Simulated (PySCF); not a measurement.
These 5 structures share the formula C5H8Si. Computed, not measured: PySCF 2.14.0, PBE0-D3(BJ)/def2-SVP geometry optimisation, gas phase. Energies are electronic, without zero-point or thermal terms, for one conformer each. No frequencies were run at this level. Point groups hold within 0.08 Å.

**Question.** Order them by energy at this level, lowest first, and give relative energies in kcal/mol.
A. `[CH:1]#[C:2][CH2:3][C@@H:4]1[CH2:5][SiH2:6]1` with C2–C3–C4–C5 164°
B. `[CH:1]#[C:2][C@H:3]1[CH2:4][CH2:5][SiH2:6]1` with C2–C3–C4–C5 150°, C3–C4–C5–Si6 -24°, C4–C5–Si6–C3 20°, C2–C3–Si6–C5 -142°
C. `CC1=CC=C[SiH2]1`
D. `C[SiH]1C=CC=C1`
E. `CC#C[SiH]1CC1`

**Answer.** D (0.0), C (5.8), E (40.1), B (42.1), A (58.9).

As drawn, the lowest has a C=C bond outside aromatic rings, which the highest lacks; the highest has a three-membered ring and a C≡C bond, which the lowest lacks. Neighbours under 2.5 kcal/mol apart (CC#C[SiH]1CC1 and C#C[C@H]1CC[SiH2]1) can change places with a better method, another conformer or zero-point energy.

| SMILES | E (Eh) | E rel (kcal/mol) | dipole (D) | point group | A, B, C (MHz) |
| --- | --- | --- | --- | --- | --- |
| C[SiH]1C=CC=C1 | -484.23036 | 0.0 | 0.62 | Cs | 5370, 2467, 1953 |
| CC1=CC=C[SiH2]1 | -484.22111 | 5.8 | 0.60 | near Cs | 4804, 2758, 1809 |
| CC#C[SiH]1CC1 | -484.16650 | 40.1 | 1.55 | – | 9534, 1181, 1158 |
| C#C[C@H]1CC[SiH2]1 | -484.16324 | 42.1 | 1.16 | C1 | 5993, 1953, 1596 |
| C#CC[C@@H]1C[SiH2]1 | -484.13655 | 58.9 | 0.68 | C1 | 6403, 1598, 1374 |

Cost: 5 timed runs behind this (PBE0-D3(BJ)/def2-SVP geometry optimisation; inputs of 14 atoms) needed 52 s to 2.2 min of wall time each (median 72 s), on one thread of Arm Neoverse N1 or Arm Neoverse V1. The hosts were shared, so the times are rough.
